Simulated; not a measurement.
Reaction (formal exchange of groups at the Si–Al bond): `[Cl][AlH][SiH]1CO1` + `[SnH4]` → `[SnH3][SiH]1CO1` + `[AlH2][Cl]`

Isolated molecules relaxed with PBE0-D4/def2-TZVP; ΔE leaves out vibrations. CBS: MP2 limit from def2 TZ/QZ plus the TZ coupled-cluster correction, frozen cores. This one scheme is used for every species. def2 core potentials past Kr. For Sn outer-core shells are correlated without core-valence functions, which leaves a few kJ/mol of doubt a bond. One conformer a species, not always the lowest.

```tsv
species	CCSD(T)/CBS(def2) energy (Eh)
`[Cl][AlH][SiH]1CO1`	-1106.54327
`[SnH4]`	-216.39156
`[SnH3][SiH]1CO1`	-619.89889
`[AlH2][Cl]`	-703.04476
```

Work out ΔE.

ΔE = (-619.89889) + (-703.04476) − (-1106.54327) − (-216.39156) = -0.00882 Eh = -23.2 kJ/mol.

Largest T1 diagnostic among the species: 0.015.

At CCSD(T), def2-SVP lies +7.6 kJ/mol from the extrapolated value and def2-TZVPP +7.0 kJ/mol. Leaving LDA and LC-ωPBE aside and taking each functional with its dispersion term where it has one, the values, not all of them listed here, spread over 10.4 kJ/mol, from ωB97M-V to revPBE-D4. From BLYP to BHLYP (50 % exact exchange), in def2-TZVPP and without D4, ΔE moves by −4.0 kJ/mol.

Wall-clock times of runs on species here (4 to 10 atoms): revPBE-D4/def2-TZVPP single point (4 runs), 0.4 to 2 s each; PBE0-D4/def2-TZVP vibrational analysis (4 runs), 2.9 s to 2.6 min each. They ran on 2 to 4 threads of various AMD EPYC, Arm Neoverse and Intel Xeon processors (where recorded). Some hosts were shared, and the program was a development build.
